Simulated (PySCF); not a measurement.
Species: C₆H₈Si.
SMILES: `C#C[SiH]1CC=CC1`

The closed-shell SCF was solved with PySCF and density fitting under several settings on one GFN2-xTB geometry (grid level 2 and gas phase unless stated).

```csv
settings,basis functions,SCF cycles,E (Eh),HOMO (eV),LUMO (eV),dipole (D)
PBE0/pcSseg-1,166,14,-522.4263,-7.11,0.02,0.17
B3LYP/def2-SVPD,208,13,-522.6465,-6.90,-0.25,0.20
HSE06/3-21G,83,14,-519.6977,-6.52,0.18,0.29
"PBE0/aug-cc-pVDZ, level shift 0.1 Eh, energy threshold 1e-11 Eh",237,12,-522.4847,-7.09,-0.14,0.25
revPBE/6-31G*,118,16,-522.7159,-5.62,-0.46,0.35
```

Task: Estimate the rows for these settings: (1) B3LYP/pcSseg-1, fitting basis def2-qzvpp-jkfit; (2) revPBE/def2-SVPD, start guess huckel, level shift 0.1 Eh; (3) BP86/3-21G, start guess huckel.

Result: 
| settings | basis functions | SCF cycles | E (Eh) | HOMO (eV) | LUMO (eV) | dipole (D) |
| --- | --- | --- | --- | --- | --- | --- |
| B3LYP/pcSseg-1, fitting basis def2-qzvpp-jkfit | 166 | 10 | -522.8674 | -6.88 | -0.16 | 0.15 |
| revPBE/def2-SVPD, start guess huckel, level shift 0.1 Eh | 208 | 12 | -522.4960 | -5.96 | -0.86 | 0.28 |
| BP86/3-21G, start guess huckel | 83 | 15 | -520.0810 | -5.83 | -0.41 | 0.36 |

Task: Over all rows, what range does the HOMO–LUMO gap span?

Result: From 5.10 eV (revPBE/def2-SVPD, start guess huckel, level shift 0.1 Eh) to 7.13 eV (PBE0/pcSseg-1). The functional of the narrowest has no exact exchange, that of the widest 25 % exact exchange.

Task: And the dipole moment?

Result: From 0.15 D (B3LYP/pcSseg-1, fitting basis def2-qzvpp-jkfit) to 0.36 D (BP86/3-21G, start guess huckel); the largest is 2.40 times the smallest, and the median is 0.27 D.

Task: Compare two rows with the functional B3LYP: B3LYP/pcSseg-1, fitting basis def2-qzvpp-jkfit and B3LYP/def2-SVPD. Which energy is lower, and by how much?

Result: B3LYP/pcSseg-1, fitting basis def2-qzvpp-jkfit (166 functions) lies 0.2209 Eh or 139 kcal/mol below B3LYP/def2-SVPD (208 functions). The smaller set gives the lower energy; the two sets aren't nested, so the variational bound doesn't order them by size.

Cycle counts include a coarse-grid stage where the run had one. All basis functions are spherical, in the Pople sets too.

Run times: 8 timed runs behind this (inputs of 15 atoms) took 17 to 71 s of wall time each (median 32 s), on one thread of Arm Neoverse N1 or Arm Neoverse V1 (where recorded). Among them: PBE0/pcSseg-1 NMR shielding, 19 s; HSE06/3-21G indirect spin-spin coupling, 27 s; B3LYP/pcSseg-1 NMR shielding, 31 s; TDDFT B3LYP/def2-SVPD, 44 s; TDDFT revPBE/def2-SVPD, 61 s; PBE0/aug-cc-pVDZ NMR shielding, 71 s. Each time covers all that its run computed. Some hosts were shared with other jobs.
